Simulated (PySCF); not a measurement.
**Two-component Hartree-Fock for Mt⁷⁵⁺ (meitnerium, charge +75)**

Start: [Ar] 3d10 4s2 4p4; 4p1/2 filled at m_j = -1/2, +1/2; 4p3/2 filled at m_j = +1/2, +3/2. Calculated with PySCF 2.14 in an uncontracted even-tempered set (15 s from 16 bohr⁻², ratio 2.8; 14 p from 21 bohr⁻², ratio 2.8; 9 d from 38 bohr⁻², ratio 2.8; 4 f from 88 bohr⁻², ratio 3): generalised Hartree-Fock with the X2C-1e Hamiltonian and a Gaussian nucleus; spin-orbit coupling (SO) screened by Boettger's factors.

```tsv
spinor shell	electrons	ε, screened SO (eV)	weight of nominal j (screened SO)	rms radius, screened SO (bohr)
1s1/2	2	-183679.4	1.000	0.0114
2s1/2	2	-41185.1	1.000	0.0467
2p1/2	2	-40142.2	1.000	0.0382
3s1/2	2	-14606.4	1.000	0.119
3p1/2	2	-14142.3	1.000	0.112
3p3/2	4	-11798.1	1.000	0.134
3d3/2	4	-11130.8	1.000	0.114
3d5/2	6	-10707.3	1.000	0.120
4s1/2	2	-7005.3	1.000	0.249
4p1/2	2	-6815.7	1.000	0.240
4p3/2	2	-6022.2	1.000	0.267
```

Question: Where does 2p3/2 lie, and what is the 2p spin-orbit splitting (screened SO)?

Answer: At -30847.1 eV, 9295.1 eV above 2p1/2.

```json
{"quantity": "E (hartree)", "screened SO": "-38485.86867"}
{"quantity": "M_J", "screened SO": "2"}
{"quantity": "⟨J²⟩", "screened SO": "6.000"}
{"quantity": "⟨L²⟩", "screened SO": "3.668"}
{"quantity": "⟨S²⟩", "screened SO": "1.704"}
```

Each row is a mean over spinors that exchange with the open shell spreads, by up to 27.871 eV (4s1/2).

Breit and QED terms are absent; they matter most for the inner s and p1/2 levels.

Densities and radii are taken from the X2C orbitals without a picture-change correction, which distorts them close to the nucleus.

Cost: the PySCF run behind this took 16 s (wall time) on one thread of Intel Xeon Platinum 8375C. The host was shared with other jobs, which can slow a run. Work shared with other runs, such as the integrals, isn't counted.
